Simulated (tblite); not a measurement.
C₄H₆F₄.
Numbering: `[F:1][CH2:2][CH2:3][C@@H:4]([F:5])[CH:6]([F:7])[F:8]` (hydrogens: H9, H10 on C2; H11, H12 on C3; H13 on C4; H14 on C6)

Computed geometry: GFN2-xTB, gas phase.

Task: Give the optimised bond lengths and angles.

Result: 
```
  bond  length (Å)
 F1–C2       1.373
 C2–C3       1.525
 C3–C4       1.529
 C4–F5       1.376
 C4–C6       1.536
 C6–F7       1.352
 C6–F8       1.351
 C2–H9       1.094
C2–H10       1.094
C3–H11       1.090
C3–H12       1.091
C4–H13       1.098
C6–H14       1.098
```

A selection of angles:
```
   angle  degrees
F1–C2–C3    111.0
C2–C3–C4    112.9
C3–C4–F5    109.6
C3–C4–C6    112.9
F5–C4–C6    107.9
C4–C6–F7    110.1
C4–C6–F8    109.5
F7–C6–F8    106.2
```

Torsions: F1–C2–C3–C4 -71° (synclinal); C2–C3–C4–F5 -54° (synclinal); C3–C4–C6–F7 169° (antiperiplanar).

The C–F distances run from 1.351 Å (C6–F8, drawn single) to 1.376 Å (C4–F5, drawn single), a spread of 0.025 Å. Of the pairs four or more bonds apart, F1···H14 is among the closest relative to their van der Waals radii: 2.43 Å, 91 % of the sum of Bondi's values.

Point group: C1 (no symmetry element, even within 0.4 Å). Its GFN2-xTB frequencies are all real (lowest 54 cm⁻¹). The numbers are those of one conformer.

Wall times with 14 atoms in the input: GFN2-xTB geometry optimisation, 0.27 s; GFN2-xTB harmonic vibrations run, 0.54 s. They ran on one thread of Arm Neoverse N1. The times give a sense of scale, and aren't a controlled comparison. The hosts were shared with other jobs, which can slow a run.
